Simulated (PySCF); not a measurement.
## Computed properties of C2H8FNSi2, SMILES C1[SiH2][Si@H](N)[C@H]1F

C2H8FNSi2, SMILES N[Si@H]1[SiH2]C[C@@H]1F. Coordinates come from a r2SCAN-D4/def2-SVP optimisation. The structure was generated by enumeration; whether it is a known compound was not checked. One conformer was computed; it need not be the lowest. All values are computed for the isolated molecule unless a solvent is named; none is compared with measurement here.

**Structure.** All 36 harmonic modes at r2SCAN-D4/def2-SVP (PySCF) are real, so it is a minimum. With heavy atoms numbered as in [NH2:1][Si@H:2]1[SiH2:3][CH2:4][C@@H:5]1[F:6], the shortest bond between them is C5–F6 at 1.392 Å and the longest Si2–Si3 at 2.346 Å.

**Vibrations.** The strongest infrared lines (harmonic, unscaled, degenerate partners summed) lie at 898 cm⁻¹ (211 km/mol, H 58 %, Si 22 %, N 16 %), 2226 cm⁻¹ (121 km/mol, H 96 %), 934 cm⁻¹ (86 km/mol, H 86 %, Si 9 %). The softest mode is at 111 cm⁻¹ and the zero-point energy is 61.6 kcal/mol.

**Electronic structure.** r2SCAN/def2-TZVP (PySCF) places the frontier levels at -5.89 and -0.77 eV, a gap of 5.12 eV, and gives a dipole moment of 1.94 D and a mean polarisability of 86.3 bohr³. PBE/def2-TZVP (PySCF) at the same geometry gives -5.63 and -1.06 eV, so its gap is 0.55 eV narrower. An orbital gap is neither the optical nor the fundamental gap.

**Excitations.** TDDFT-ωB97X/def2-SVPD (PySCF) has S1 at 5.87 eV (211 nm, f = 0.019, weak); the most intense of the 10 singlets computed lies at 7.30 eV (f = 0.14). T1 (TDA) is at 5.23 eV. TDDFT-PBE/def2-SVPD (PySCF) puts S1 at 4.80 eV. No vertical singlet excitation falls in the visible range (under 3.1 eV).

**NMR.** GIAO shifts at PBE0/pcSseg-1 (PySCF) (non-relativistic, atoms alike by connectivity averaged): ¹³C from 13.4 to 97.7 ppm against TMS; ¹H from 1.3 to 5.1 ppm against TMS; ²⁹Si from -80.0 to -14.4 ppm against TMS; ¹⁹F at -198.0 ppm against CFCl3.

**Solvation.** SMD-PBE0/6-31G* (PySCF) gives -1.6 kcal/mol in water, -4.5 kcal/mol in cyclohexanone, -5.3 kcal/mol in acetonitrile (1 M in both phases, gas-phase geometry); of these solvents acetonitrile holds the molecule best.
